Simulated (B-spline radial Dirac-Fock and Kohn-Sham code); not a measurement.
Photoelectron lines of Lr⁺ at 220 eV

System: lawrencium as Lr⁺, configuration [Rn] 5f14 6d2 (an excited configuration).

The computed values come from a radial atomic solver: the independent-particle Dirac-Slater model, thresholds from Dirac-Fock. The asymmetry parameter β is from the dipole term alone. Kinetic energies are from the vacuum level. Open shells are spread statistically over j, without multiplet splitting.

The last column is dσ/dΩ = σ/(4π) · [1 − (β/2) P₂(cos θ)] at θ = 90° from the beam of unpolarised light.

| subshell | electrons | binding (eV) | kinetic (eV) | σ (kb) | β | dσ/dΩ (kb/sr) |
| --- | --- | --- | --- | --- | --- | --- |
| O4 (5d3/2) | 4 | 189.9 | 30.06 | ? | ? | ? |
| O5 (5d5/2) | 6 | 172.6 | 47.42 | 700 | 1.58 | 77.7 |
| O6 (5f5/2) | 6 | 22.56 | 197.4 | 390 | 1.44 | 42.2 |
| O7 (5f7/2) | 8 | 19.98 | 200.0 | 389 | 1.60 | 43.4 |
| P1 (6s) | 2 | 85.12 | 134.9 | 38.1 | -0.61 | 2.57 |
| P2 (6p1/2) | 2 | 55.59 | 164.4 | 78.0 | 1.17 | 8.02 |
| P3 (6p3/2) | 4 | 36.41 | 183.6 | 80.0 | -0.38 | 5.77 |
| P4 (6d3/2) | 0.8 | 9.63 | 210.4 | 2.48 | 1.00 | 0.246 |
| P5 (6d5/2) | 1.2 | 9.27 | 210.7 | 3.04 | 0.22 | 0.255 |

Question: What are σ and β for O4 (5d3/2)?

Answer: σ = 714 kb, the largest of all subshells and 30 % of the total, and β = 0.51, which gives dσ/dΩ = 64.0 kb/sr.
